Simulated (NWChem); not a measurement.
```json
[
 {"": "A", "SMILES": "N1[SiH2]N=CC=1", "formula": "C2H4N2Si", "geometry optimised at": "PBE0/def2-SVP"},
 {"": "B", "SMILES": "O=C[C@@H]1C=CO1", "formula": "C4H4O2", "geometry optimised at": "PBE0/def2-SVP"},
 {"": "C", "SMILES": "N#C/N=C\\[SiH3]", "formula": "C2H4N2Si", "geometry optimised at": "PBE0/def2-SVP"},
 {"": "D", "SMILES": "N#C/C=N\\[SiH3]", "formula": "C2H4N2Si", "geometry optimised at": "PBE0/def2-SVP"}
]
```

Problem. Rank by dipole moment, lowest first, as NWChem gives it at PBE/def2-TZVP. Flexible species stand in one conformer each, which need not be the lowest.

Solution. A (1.01 D), D (1.96 D), B (2.61 D), C (4.24 D)
